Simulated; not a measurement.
Reactions of ClFH3NSi (`N[SiH](F)Cl`).

Calculated with an electronic-structure code (gas phase, PBE0-D4/def2-TZVP geometries, no zero-point term in ΔE). CCSD(T)/CBS is the MP2 limit (def2-TZVPP, def2-QZVPP) plus CCSD(T) − MP2 in def2-TZVPP, frozen cores. This one scheme is used for every species, atoms too. DFT in def2-TZVPP. No spin–orbit coupling; open shells (•) take unrestricted orbitals. Spin–orbit coupling would lower the free atoms: a little for F. Bonds to Ge are less sure, by a few kJ/mol each and by 10 to 20 or more in all where they break to atoms, as the def2 sets lack core-valence functions. Scalar relativity is left out up to krypton. One conformer a species, not always the lowest.

| reaction | ωB97X-V (kJ/mol) | MP2/CBS(def2) (kJ/mol) | PBE0-D4 (kJ/mol) |
| --- | --- | --- | --- |
| `N[SiH](F)Cl` + `[SH][GeH3]` → `F[SiH](Cl)[S][GeH3]` + NH₃ | 4 | -6 | -4 |
| `N[SiH](F)Cl` + `CNC` → `CN(C)[SiH](N)F` + HCl | 34 | 33 | 35 |
| `N[SiH](F)Cl` + `N[SiH2]N` → `N[SiH2]N[SiH](N)Cl` + H–F | 71 | 62 | 61 |
| `N[SiH](F)Cl` + `C=N` → `C=N[SiH](N)Cl` + H–F | 103 | 92 | 94 |
| `N[SiH](F)Cl` + `C[SiH](S)Cl` → `C[Si@@H](Cl)S[Si@@H](F)Cl` + NH₃ | 4 | -3 | -4 |
| `N[SiH](F)Cl` + H₂ → `F[SiH2]Cl` + NH₃ | 54 | 61 | 53 |
| `N[SiH](F)Cl` + `[NH2][GeH2][OH]` → `[NH2][GeH2][O][SiH](N)Cl` + H–F | 11 | 4 | 7 |
| `N[SiH](F)Cl` + `C#[C][GeH2][F]` → `N[SiH](Cl)[GeH2][F]` + `C#CF` | 290 | 323 | 273 |
| `N[SiH](F)Cl` + `N=C=O` → `O=C=N[SiH](F)Cl` + NH₃ | -27 | -32 | -28 |
| `N[SiH](F)Cl` + F• → `N[Si](F)Cl`• + H–F | -156 | -199 | -171 |

Give the CCSD(T)/CBS values in the same order. (An estimate is asked.)

Computed: -1, 31, 65, 98, 2, 55, 6, 310, -30, -171 kJ/mol.

Largest T1 diagnostic: 0.018, for `N=C=O`.

Wall times of runs on species here (2 to 15 atoms): PBE0-D4/def2-TZVPP single point (24 runs), 0.05 to 7.5 s each on 2 to 4 threads, plus one NVIDIA H100 GPU for 4 of the runs; PBE0-D4/def2-TZVP vibrational analysis (19 runs), 0.15 s to 3 min each on 2 to 4 threads. They ran on various AMD EPYC, Arm Neoverse and Intel Xeon processors (where recorded). Some hosts and some GPUs were shared with other jobs. The program was a development build.
